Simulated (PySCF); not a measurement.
# From a computed spectrum to the compound

A species of 11 atoms with charge 2 has these harmonic modes (PBE0, small Gaussian bases with core potentials, PySCF 2.14.0):

```csv
cm⁻¹,km/mol,symmetry
284,0.3,e1
284,0.3,e1
372,6.8,a1
571,0.0,e2
571,0.0,e2
842,0.0,e2
842,0.0,e2
874,125.4,a1
897,8.4,e1
897,8.4,e1
963,0.0,e2
963,0.0,e2
1035,19.0,e1
1035,19.0,e1
1081,0.0,e2
1081,0.0,e2
1152,4.0,a1
1272,0.0,a2
1427,0.0,e2
1427,0.0,e2
1472,24.3,e1
1472,24.3,e1
3210,0.0,e2
3210,0.0,e2
3220,94.8,e1
3220,94.8,e1
3230,10.0,a1
```

Which species is it, and in which structure?

[Y(Cp)]2+ (singlet):
```xyz
11

Y     0.0000    0.0000   -0.9135
C     1.2102    0.0000    1.2458
C     0.3740    1.1510    1.2458
C    -0.9791    0.7113    1.2458
C    -0.9791   -0.7113    1.2458
C     0.3740   -1.1510    1.2458
H     2.3052    0.0000    1.2835
H     0.7123    2.1924    1.2835
H    -1.8649    1.3550    1.2835
H    -1.8649   -1.3549    1.2835
H     0.7123   -2.1924    1.2835
```
Ideal gas at 298.15 K and 1 bar: S = 299.2 J/(mol K), Cp = 86.4 J/(mol K), H − H(0 K) = 15.5 kJ/mol (rigid rotor, harmonic modes, spin degeneracy alone). 
 This is one of several that fit.

Time and hardware: the PySCF run behind this (11 atoms in its input) took 62 s (wall time) on 2 threads of Arm Neoverse V1. The host was shared, so the time is rough.
